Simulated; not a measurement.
Species: Pt III. Configuration: [Kr] 4d10 4f14 5s2 5p5.5 5d8 6p0.5 (fractional occupations, a model configuration). Calculated with a radial shooting solver on a logarithmic mesh with Libxc functionals: scalar-relativistic Kohn-Sham, r2SCAN, spin-polarised, spherical densities, finite nucleus; open shells are filled with parallel spins first (spin-orbit coupling, left out, can overturn this in heavy ions); meta-GGA in the generalised Kohn-Sham scheme; Fermi nuclear charge, rms radius 5.427 fm.

Normalised radial functions P(r) = r R(r), r in bohr:

```
   r/bohr * 4f down, o 5d up (the largest magnitude, 1.43, reaches the edge; | marks zero, & curves that meet)
 0.002973                             &
 0.003461                             &
 0.004062                             &
 0.004729                             &
 0.005505                             &
 0.006409                             &
 0.007461                             &
 0.008686                             &
  0.01011                             &
  0.01177                             &
  0.01381                             &
  0.01608                             &
  0.01872                             &
  0.02179                             &
  0.02537                             *o
  0.02954                             *o
  0.03439                             *o
  0.04003                             * o
  0.04698                             |*o
  0.05469                             |* o
  0.06367                             |*  o
  0.07412                             | * o
  0.08629                             |  * o
   0.1005                             |   *o
   0.1169                             |    o*
   0.1361                             |    o   *
   0.1598                             |  o        *
    0.186                             |o             *
   0.2165                           o |                  *
   0.2521                        o    |                     *
   0.2934                      o      |                        *
   0.3416                     o       |                          *
   0.3977                     o       |                          *
    0.463                       o     |                         *
   0.5433                           o |                      *
   0.6325                             |  o                *
   0.7363                             |       o       *
   0.8572                             |           *o
   0.9979                             |        *      o
    1.162                             |     *          o
    1.352                             |   *            o
    1.574                             | *            o
    1.848                             |*           o
    2.151                             *         o
    2.504                             *      o
    2.915                             *    o
    3.394                             *  o
    3.951                             *o
    4.599                             *o
    5.354                             &
    6.283                             &
    7.315                             &
    8.516                             &
    9.914                             &
```

4f down: eigenvalue -95.739 eV, 0 radial nodes, <r> = 0.514 bohr, 90 % of the charge inside 0.829 bohr. 5d up: eigenvalue -29.640 eV, 2 radial nodes at r = 0.196, 0.573 bohr, <r> = 1.51 bohr, 90 % of the charge inside 2.29 bohr.

Run time: the calculation behind this took 0.29 s of wall time on one thread (processor not recorded).
